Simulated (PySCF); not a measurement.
C4H4F2O2, SMILES C=C1OC(C(F)F)O1. Geometry optimised at B3LYP-D3(BJ)/def2-SVP. The structure was generated by enumeration, and PubChem lists no compound with its InChIKey, so it may never have been made. Other conformers were not sampled.

Problem. Give the equilibrium geometry at B3LYP-D3(BJ)/def2-SVP (PySCF confirms it by a frequency run) as a Z-matrix, and its point group. (Estimate from the structure and the level; the computed values follow.)

Solution. One answer among several that fit: point group Cs.
```
C
H 1 1.1050
O 1 1.4229 2 113.74
C 3 1.3784 1 86.60 2 116.53
C 4 1.3256 3 132.33 1 -179.26
O 4 1.3784 5 132.33 3 -179.42
H 5 1.0889 4 119.64 3 179.70
H 5 1.0889 7 120.72 4 179.98
C 1 1.5200 2 110.54 6 128.53
F 9 1.3527 1 108.40 2 58.93
F 9 1.3527 10 108.74 1 117.65
H 9 1.1034 10 109.66 11 119.91
```
Charge 0, spin multiplicity 1.
